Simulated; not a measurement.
All-electron atom: Co+ in [Ar] 3d8. Method: scalar-relativistic Kohn-Sham, SCAN, spin-polarised, spherical densities, finite nucleus; open shells are filled with parallel spins first; meta-GGA in the generalised Kohn-Sham scheme; Fermi nuclear charge, rms radius 3.7875 fm; computed with a radial shooting solver on a logarithmic mesh with Libxc functionals.

Unscreened Slater integrals over Kohn-Sham orbitals (cm^-1). They are taken over the spin-up orbitals.

integral,value
"F0(3d,3d)",187550
"F2(3d,3d)",83733
"F4(3d,3d)",51544
"F0(3d,3p)",210740
"F2(3d,3p)",97062
"G1(3d,3p)",120220
"G3(3d,3p)",72201
"F0(3d,3s)",215600
"G2(3d,3s)",90510
"F0(3p,3p)",241630
"F2(3p,3p)",120660
"F0(3p,3s)",247890
"G1(3p,3s)",164180
"F0(3s,3s)",254740

Derived for the open shells (J is the average intra-shell exchange parameter used in DFT+U). 3d: Racah B = F2/49 - 5 F4/441 = 1124 cm^-1, C = 35 F4/441 = 4091 cm^-1, C/B = 3.64, F4/F2 = 0.616, J = (F2 + F4)/14 = 9663 cm^-1.

Timing: the run behind this took 0.15 s of wall time on one thread (processor not recorded).
